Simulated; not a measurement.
Results of a calculation; reference values are marked as such.
All-electron atom: Rh2+ in [Ar] 3d10 4s2 4p5.5 4d7 5d0.5 (fractional occupations, a model configuration).

Code: a radial shooting solver on a logarithmic mesh with Libxc functionals. Model: scalar-relativistic Kohn-Sham, r2SCAN, spin-polarised, spherical densities, finite nucleus; open shells are filled with parallel spins first (spin-orbit coupling, left out, can overturn this in heavy ions); meta-GGA in the generalised Kohn-Sham scheme; Fermi nuclear charge, rms radius 4.4945 fm.

Energy parts (eV):
| part | energy |
|---|---|
| total | -130140.586 |
| kinetic | 134784.945 |
| electron-nucleus | -313019.443 |
| Hartree | 51854.867 |
| exchange-correlation | -3760.955 |

Orbitals (lengths in bohr, moments of r in powers of bohr):
orbital  occ.  eigenvalue (eV)      <r>
1s up       1        -23113.20  0.03263
1s down     1        -23113.05  0.03263
2s up       1        -3387.585   0.1418
2s down     1        -3386.769   0.1418
2p up       3        -3036.022   0.1237
2p down     3        -3035.331   0.1237
3s up       1        -633.1006   0.3896
3s down     1        -632.8035   0.3897
3p up       3        -516.5708   0.3898
3p down     3        -516.1592   0.3898
3d up       5        -330.8091   0.3703
3d down     5        -330.0685   0.3703
4s up       1        -112.4244   0.9783
4s down     1        -108.6357   0.9764
4p up       3         -79.2586    1.070
4p down   2.5         -75.3752    1.070
4d up       5         -31.4916    1.380
4d down     2         -27.8664    1.411
5d up     0.5          -8.4336    4.797

The highest occupied level is 5d up at -8.434 eV. The spin density at the nucleus is -2.497 e/bohr^3 (1s -0.478, 2s -1.399, 3s 1.853, 4s -2.474). Summed over all electrons, <r^2> = 41.44 bohr^2, which gives a Langevin (diamagnetic) susceptibility term of -32.8 x 10^-6 cm^3/mol. Spin moment in Bohr magnetons: 4.

The run behind this took 0.17 s of wall time on one thread of Arm Neoverse V2. The host was shared, so the time is rough.
